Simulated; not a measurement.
`[CH3][SnH]([OH])[F]`. The species carries charge 0 and has multiplicity 1. Sn takes the def2 core potential.

Z-matrix (Å, degrees):
```
C
Sn 1 2.120
H 1 1.090 2 109.8
H 1 1.090 2 110.0 3 120.7
H 1 1.090 2 108.7 3 -119.4
O 2 1.954 1 112.2 3 179.0
F 2 1.928 1 104.4 3 66.3
H 2 1.697 1 121.5 3 -54.9
H 6 0.960 2 113.8 1 -62.0
```

(1) What are the harmonic wavenumbers in cm⁻¹ at PBE0-D4/def2-TZVP (finite differences of forces, unscaled)? (Best estimate.)

(2) Is this a minimum?

(3) Give the ideal-gas thermochemistry at 298.15 K and 1 bar (rigid rotor, harmonic oscillator; point group C1, symmetry number 1).

(4) And at 400, 500, 600, 800 and 1000 K?

Results:

(1) Computed: 59, 106, 141, 164, 200, 540, 551, 557, 609, 638, 772, 779, 846, 1229, 1447, 1449, 1984, 3073, 3174, 3174, 3896.

(2) Yes, all 21 modes are real.

(3) Zero-point energy 151.9 kJ/mol; H(298) − E = 173.6 kJ/mol; entropy 359.8 J/(mol·K), of which translation 173.0, rotation 109.8, vibration 77.1; G(298) − E = 66.3 kJ/mol. Modes under 100 cm⁻¹ are hindered rotations or soft bends, so the harmonic entropy is rough.

(4) 
```json
{"T (K)": "400", "H − E (kJ/mol)": "185.2", "S (J/mol/K)": "393.1", "G − E (kJ/mol)": "28.0"}
{"T (K)": "500", "H − E (kJ/mol)": "197.9", "S (J/mol/K)": "421.5", "G − E (kJ/mol)": "-12.8"}
{"T (K)": "600", "H − E (kJ/mol)": "211.7", "S (J/mol/K)": "446.5", "G − E (kJ/mol)": "-56.2"}
{"T (K)": "800", "H − E (kJ/mol)": "241.5", "S (J/mol/K)": "489.2", "G − E (kJ/mol)": "-149.9"}
{"T (K)": "1000", "H − E (kJ/mol)": "273.6", "S (J/mol/K)": "525.1", "G − E (kJ/mol)": "-251.5"}
```

Wall times of runs on this molecule (9 atoms): PBE0-D4/def2-TZVP relaxation, 24 s; PBE0-D4/def2-TZVP vibrational analysis, 81 s. They ran on 4 threads (processor not recorded). The program was a development build.
